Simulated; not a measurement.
Isolated molecules relaxed with PBE0-D4/def2-TZVP; ΔE leaves out vibrations. CCSD(T)/CBS adds triple-zeta CCSD(T) − MP2 to the extrapolated MP2 energy (def2 sets, frozen cores). Functionals use def2-TZVPP. For Ga outer-core shells are correlated without core-valence functions, which leaves a few kJ/mol of doubt a bond. Scalar relativity is left out up to krypton. Each species was taken in one conformer, which may not be the lowest.

`[CH3][Ga]([SiH3])[SH]` + `NC(O)(O)F` → `OC(O)(F)N[SiH3]` + `[CH3][GaH][SH]`  (cleavage of the Si–Ga bond)

`[CH3][Ga]([SiH3])[SH]`:

```xyz
11

C    -1.019   -1.214   -1.040
Ga   -0.231    0.322   -0.096
Si    1.725    0.338    1.309
S    -1.230    2.287   -0.290
H    -1.534   -1.855   -0.319
H    -0.241   -1.814   -1.517
H    -1.739   -0.896   -1.795
H     2.005    1.690    1.860
H     2.920   -0.110    0.540
H     1.552   -0.605    2.450
H    -2.208    1.856   -1.104
```

`NC(O)(O)F`:

```xyz
9

N    -1.027   -0.182   -0.607
C     0.215    0.134   -0.003
O     1.082   -0.925    0.026
O     0.056    0.599    1.278
F     0.773    1.139   -0.774
H    -1.423   -0.997   -0.157
H    -0.895   -0.378   -1.591
H     1.833   -0.679    0.579
H    -0.614    1.290    1.248
```

`OC(O)(F)N[SiH3]`:

Z-matrix (Å, degrees):
```
C
O 1 1.377
F 1 1.379 2 108.2
O 1 1.381 2 113.5 3 -113.3
N 1 1.402 2 106.7 3 121.1
H 2 0.963 1 107.7 3 49.7
H 4 0.963 1 106.5 2 -68.9
Si 5 1.741 1 123.3 2 -28.2
H 5 1.007 1 112.2 2 177.5
H 8 1.482 5 111.3 1 74.1
H 8 1.486 5 104.0 1 -168.1
H 8 1.485 5 113.2 1 -49.3
```

`[CH3][GaH][SH]`:

```xyz
8

C    -0.781    0.523    0.687
Ga    0.372    0.201   -0.865
S     1.675   -1.580   -0.916
H    -0.574    1.509    1.109
H    -0.640   -0.229    1.463
H    -1.830    0.516    0.377
H     0.484    1.099   -2.141
H     1.294   -2.041    0.287
```

| level | ΔE (kcal/mol) | difference from CCSD(T)/CBS |
| --- | --- | --- |
| PBE-D4 | -0.5 | 4.1 |
| PBE0-D4 | -1.8 | 2.8 |
| r2SCAN | -3.5 | 1.1 |
| PBE0 | -1.6 | 3.0 |
| MP2/def2-TZVPP | -6.0 | -1.4 |
| CCSD/def2-TZVPP | -4.9 | -0.3 |
| CCSD(T)/def2-TZVPP | -4.5 | 0.1 |
| HF/CBS(def2) | -8.5 | -3.9 |
| MP2/CBS(def2) | -6.1 | -1.5 |
| CCSD/CBS(def2) | -5.0 | -0.4 |
| CCSD(T)/CBS | -4.6 | 0 |

Largest T1 diagnostic among the species: 0.013.

From PBE to PBE0 (25 % exact exchange), in def2-TZVPP and without D4, ΔE moves by −1.4 kcal/mol. In def2-TZVPP, CCSD(T) changes the Hartree–Fock value by +3.4 kcal/mol (the triples alone add +0.4 kcal/mol) and MP2 changes it by +1.9 kcal/mol.

CCSD(T)/CBS has its own doubt, a few kJ/mol and more with outer-core shells, so smaller differences from it don't rank the levels.

Wall times of runs on species here (8 to 12 atoms): PBE-D4/def2-TZVPP single point (4 runs), 2.4 to 3.6 s each on 2 to 4 threads; PBE0-D4/def2-TZVPP single point (4 runs), 2.7 to 3.9 s each on 2 to 4 threads; PBE0-D4/def2-TZVP relaxation (4 runs), 20 to 46 s each on 2 to 4 threads; PBE0-D4/def2-TZVP vibrational analysis (2 runs), 1.8 to 2 min each on 2 threads; CCSD(T)/def2-TZVPP single point (4 runs), 52 s to 6.2 min each on 2 to 4 threads. They ran on various AMD EPYC and Arm Neoverse processors (where recorded). Some hosts were shared with other jobs. The program was a development build.
